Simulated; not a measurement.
A made-up structure of C$_{2}$H$_{5}$BN (charge -1), singlet:

```
atom    x (Å)    y (Å)    z (Å)
  B1   0.5228  -0.6286   0.2773
  N2   0.7664   0.4609  -0.4591
  C3  -0.0329   1.1621  -1.3082
  C4  -0.3105  -0.7824   1.3387
  H5   0.2972   2.0726  -1.7391
  H6  -0.9970   0.8266  -1.5935
  H7   1.1595  -1.5505   0.0183
  H8  -0.3412  -1.7222   1.8813
  H9  -0.9334   0.0362   1.6867
```

It is relaxed with PBE-D4/def2-SVPD and then PBE0-D4/def2-TZVPD. Atoms count as bonded within 1.22 times the sum of their covalent radii (H–H: 0.88 Å). The end point is not checked to be a true minimum.

(1) Does its bonding change? (A judgement: the text doesn't fix the answer.)

Answers

(1) The calculation gives: No: no bond forms or breaks.

Where it ends: The first stage lowers the energy by 1.15 eV in 10 steps. It ends as C₂H₅BN ([CH2][BH][N][CH2]), total charge -1:
```xyz
9
angstrom
B 0.6198 -0.6958 0.2259
N 0.8939 0.5378 -0.5649
C -0.0031 1.1250 -1.2207
C -0.3808 -0.7540 1.2797
H 0.2021 2.0717 -1.7476
H -1.0394 0.7457 -1.3003
H 1.3504 -1.6326 -0.0592
H -0.5370 -1.6342 1.9049
H -0.9750 0.1111 1.5847
```

Labels in which every atom is bracketed show which atoms are joined, not bond orders.

For scale, one of the runs: PBE0-D4/def2-TZVPD relaxation, 193 basis functions, launched by `dft run in.yaml --threads 2 --pin off --events-out ev --progress --plain --max-ram 4352MiB`. The run took about 33 s on 2 CPU threads of an Intel Xeon Platinum 8488C (shared host).
